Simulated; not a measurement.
Reactions of C₂H₉FSi₂, SMILES `CC([SiH3])[SiH2]F`.

Calculated with an electronic-structure code (gas phase, PBE0-D4/def2-TZVP geometries, no zero-point term in ΔE). CCSD(T)/CBS adds triple-zeta CCSD(T) − MP2 to the extrapolated MP2 energy (def2 sets, frozen cores). This one scheme is used for every species. DFT in def2-TZVPP. B3LYP here is the variant with VWN-RPA as its local correlation; programs differ in this. def2 core potentials past Kr. For I, Sc, Sn, Te outer-core shells are correlated without core-valence functions, which leaves a few kJ/mol of doubt a bond. Scalar relativity is left out up to krypton. Each species was taken in one conformer, which may not be the lowest. Close contacts that the SMILES don't draw, and that count in the energies: F···Al 2.07 Å in `C[CH]([AlH2])[SiH2]F`.

| reaction | B3LYP-D4 (kJ/mol) | PBE0-D4 (kJ/mol) | ωB97M-V (kJ/mol) | B2PLYP (kJ/mol) | CCSD(T)/CBS(def2) (kJ/mol) |
| --- | --- | --- | --- | --- | --- |
| `CC([SiH3])[SiH2]F` + `[AlH3]` → `C[CH]([AlH2])[SiH2]F` + SiH₄ | -22 | -25 | -26 | -24 | -23 |
| `CC([SiH3])[SiH2]F` + HI → `CC([SiH3])I` + `F[SiH3]` | 45 | 50 | 51 | 42 | 39 |
| `CC([SiH3])[SiH2]F` + `OC(O)=S` → `OC(=S)O[SiH3]` + `CC[SiH2]F` | -97 | -88 | -94 | -101 | -96 |
| `CC([SiH3])[SiH2]F` + `CNBN` → `CN(C)BN` + `F[SiH2]C[SiH3]` | 8 | 10 | 10 | 7 | 9 |
| `CC([SiH3])[SiH2]F` + `N[SiH](N)Cl` → `N[SiH](Cl)N[SiH3]` + `CC[SiH2]F` | -56 | -49 | -53 | -57 | -54 |
| `CC([SiH3])[SiH2]F` + `OB(Cl)CF` → `FCB(Cl)O[SiH3]` + `CC[SiH2]F` | -103 | -90 | -97 | -106 | -100 |
| `CC([SiH3])[SiH2]F` + H₂Te → `CC([SiH3])[TeH]` + `F[SiH3]` | 39 | 44 | 46 | 38 | 32 |
| `CC([SiH3])[SiH2]F` + `C[SiH2]N` → `C[SiH2]N[SiH2]F` + `CC[SiH3]` | -79 | -73 | -76 | -82 | -77 |
| `CC([SiH3])[SiH2]F` + `FC[NH][SnH3]` → `FCN[SiH2]F` + `C[CH]([SiH3])[SnH3]` | -46 | -46 | -46 | -48 | -50 |
| `CC([SiH3])[SiH2]F` + `C[O][Sc]([OH])[Cl]` → `C[O][Sc]([Cl])[O][SiH3]` + `CC[SiH2]F` | -113 | -102 | -107 | -119 | -112 |

Largest T1 diagnostic: 0.016, for `OC(O)=S`.

Wall times of runs on species here (2 to 14 atoms): PBE0-D4/def2-TZVPP single point (27 runs), 0.25 to 13 s each on 2 to 4 threads, plus one NVIDIA H100 GPU for 2 of the runs; CCSD(T)/def2-TZVPP single point (27 runs), 0.75 s to 17 min each on 2 to 4 threads, plus one NVIDIA H100 GPU for 3 of the runs. They ran on various AMD EPYC, Arm Neoverse and Intel Xeon processors (where recorded). Some hosts and some GPUs were shared with other jobs. The program was a development build.
